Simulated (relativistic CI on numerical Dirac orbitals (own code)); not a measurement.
## Np19+: computed level list

Computed by Dirac-Coulomb-Breit CI, separate exchange-only KLI orbitals for each configuration, model QED, unscaled Slater integrals (own radial code, finite nucleus).

CI space (outside the closed core [Kr] 4d10 4f14): 5s2 5p6 5d6, 5s2 5p6 5d5 5f, 5s2 5p5 5d7, 5s2 5p6 5d5 6s, 5s2 5p4 5d8, 5s2 5p6 5d5 5g, 5s 5p6 5d7, 5s2 5p6 5d5 6p, 5s2 5p6 5d4 6s2, 5s2 5p6 5d4 5f 6s, 5s2 5p6 5d5 6d, 5p6 5d8, 5s2 5p6 5d5 7s, 5s 5p6 5d5 6s2, 5s 5p6 5d6 6s, 5p6 5d7 6s. Levels of other configurations are missing.

```
No.   Configuration  Term  J   E (eV)   %     Next component (%)  Landé g
 41  5s2 5p6 5d5 6s    7S  3  111.814  38                  18 3F    1.451
 42     5s2 5p5 5d7   3P°  2  112.188  28                 21 3D°    1.285
 43     5s2 5p5 5d7   3F°  4  112.401  28                 24 5D°    1.297
 44  5s2 5p6 5d5 6s    5S  2  113.520  34                  26 5G    1.191
 45     5s2 5p5 5d7   3D°  3  114.476  18                 16 5P°    1.335
 46     5s2 5p5 5d7   3F°  4  114.639  42                 22 5D°    1.256
 47     5s2 5p5 5d7   3P°  2  114.801  34                 26 1D°    1.282
 48  5s2 5p6 5d5 6s    5G  4  114.894  30                  23 5D    1.284
 49     5s2 5p5 5d7   3P°  1  114.991  21  13 5s2 5p6 5d5 5f 3P°    1.318
 50  5s2 5p6 5d5 6s    5D  2  115.464  35                  25 5P    1.447
 51  5s2 5p6 5d5 6s    5G  6  115.648  43                  39 3H    1.210
 52  5s2 5p6 5d5 6s    5D  1  115.791  32                  21 3D    1.291
 53  5s2 5p6 5d5 6s    5G  5  116.101  37                  24 3H    1.176
 54  5s2 5p6 5d5 6s    5G  3  116.256  27                  18 1F    1.039
 55  5s2 5p6 5d5 6s    5D  3  117.239  32                  23 3D    1.273
 56  5s2 5p6 5d5 6s    3G  5  117.333  39                  27 1H    1.097
 57     5s2 5p5 5d7   3D°  3  117.527  32                 16 5F°    1.233
 58  5s2 5p6 5d5 5f   3H°  4  117.785  17                 14 3G°    1.088
 59  5s2 5p6 5d5 5f   7F°  2  117.806  19                 18 3F°    1.092
 60  5s2 5p6 5d5 6s    3G  4  117.898  40                  19 3F    1.061
 61  5s2 5p6 5d5 6s    5P  1  118.158  30                  23 3S    1.629
 62     5s2 5p5 5d7   5G°  5  118.293  38  11 5s2 5p6 5d5 5f 5G°    1.236
 63  5s2 5p6 5d5 6s    3D  2  118.298  36                  23 3F    1.037
 64     5s2 5p5 5d7   5G°  5  118.423  23  10 5s2 5p6 5d5 5f 7F°    1.221
 65  5s2 5p6 5d5 5f   7F°  3  118.564  17                 13 5F°    1.259
 66  5s2 5p6 5d5 5f   5D°  0  118.603  38                 33 7F°         
 67  5s2 5p6 5d5 6s    3F  4  118.683  43                  18 5F    1.209
 68  5s2 5p6 5d5 6s    3P  0  118.993  45                  35 5D         
 69  5s2 5p6 5d5 6s    3G  3  119.452  33                  27 3F    0.993
 70     5s2 5p5 5d7   3D°  1  119.499  28                 16 1P°    0.866
 71     5s2 5p5 5d7   5F°  4  119.826  25                 14 5D°    1.260
 72     5s2 5p5 5d7   3D°  2  119.877  37                 22 5D°    1.208
 73     5s2 5p5 5d7   3H°  6  120.009  49                 19 5G°    1.174
 74  5s2 5p6 5d5 5f   7F°  1  120.258  31                 25 5D°    1.339
 75  5s2 5p6 5d5 5f   5G°  6  120.353  32                 28 7F°    1.294
 76  5s2 5p6 5d5 5f   7F°  4  120.572  18                 11 5F°    1.212
 77     5s2 5p5 5d7   3D°  3  120.693  22                 14 5D°    1.184
 78     5s2 5p5 5d7   5D°  3  121.066  23                 14 3F°    1.303
 79     5s2 5p5 5d7   3P°  1  121.139  37                 12 3S°    1.613
 80     5s2 5p5 5d7   5D°  4  121.173  36                 10 3G°    1.255
 81     5s2 5p5 5d7   5P°  2  121.641  20                 12 5S°    1.420
 82  5s2 5p6 5d5 6s    3D  1  121.763  58                  24 5F    0.549
 83     5s2 5p5 5d7   5D°  0  121.811  35  20 5s2 5p6 5d5 5f 5D°         
 84     5s2 5p5 5d7   3F°  4  122.199  22                 21 3G°    1.123
 85  5s2 5p6 5d5 6s    3D  2  122.293  41                  17 1D    1.122
 86     5s2 5p5 5d7   3H°  5  122.308  36                 21 3G°    1.129
 87  5s2 5p6 5d5 5f   7F°  2  122.438  18                 13 3F°    1.143
 88  5s2 5p6 5d5 6s    3D  3  122.489  29                  22 7S    1.380
 89  5s2 5p6 5d5 5f   3G°  3  122.828  19                 14 7F°    1.106
 90  5s2 5p6 5d5 5f   3I°  5  123.505  18                 14 3G°    1.088
 91     5s2 5p5 5d7   3F°  2  123.687  31                 17 1D°    0.966
 92  5s2 5p6 5d5 6s    5S  2  123.774  29                  25 5G    1.151
 93     5s2 5p5 5d7   3F°  3  124.072  22                 14 3D°    1.092
 94     5s2 5p5 5d7   3H°  6  124.099  46                 20 1I°    1.132
 95  5s2 5p6 5d5 6s    5D  4  124.118  46                  31 5G    1.299
 96     5s2 5p5 5d7   3F°  2  124.139  15                 14 5D°    1.270
 97     5s2 5p5 5d7   3I°  7  124.197  93   6 5s2 5p6 5d5 5f 3I°    1.141
 98     5s2 5p5 5d7   3D°  1  124.448  40                 15 3P°    0.880
 99  5s2 5p6 5d5 6s    5G  5  124.758  51                  28 3G    1.189
100  5s2 5p6 5d5 6s    3I  6  124.788  45                  41 5G    1.152
101  5s2 5p6 5d5 5f   5I°  4  124.958  21                 20 5F°    1.067
102  5s2 5p6 5d5 5f   5F°  3  124.977  13                 12 3F°    1.131
103     5s2 5p5 5d7   3G°  4  125.455  32                 31 1G°    1.081
104  5s2 5p6 5d5 5f   5I°  5  125.501  12     11 5s2 5p5 5d7 1H°    1.117
105  5s2 5p6 5d5 5f   3D°  1  125.519  26                 23 5F°    0.837
106     5s2 5p5 5d7   3G°  5  125.688  28                 26 1H°    1.102
107  5s2 5p6 5d5 6s    3D  3  125.730  43                  25 3G    1.118
108  5s2 5p6 5d5 6s    5D  0  125.852  62                  21 1S         
109     5s2 5p5 5d7   3F°  3  125.874  26                 14 3G°    1.037
110  5s2 5p6 5d5 5f   3F°  4  125.903  22                 14 3G°    1.149
```

Energies count from the lowest computed level; ° marks odd parity.

The mean weight of the leading LS term, summed over parents, in these 70 levels is 32 %, and that of the leading jj configuration (from the same eigenvectors) 71 %, so the LS labels are nominal.

At this charge energies of transitions that change n are usually good to better than 1 %, and those within a shell (Δn = 0) to a few per cent. Terms inside the open d or f shell come out too wide with unscaled integrals, by 10 to 20 % near the neutral atom and by less at high charge.

LS names give the leading component of a level, which can be under half, so a name can repeat, a term be missing and a line seem to break the LS rules.

The run behind this took 3 s of wall time on one thread (processor not recorded).
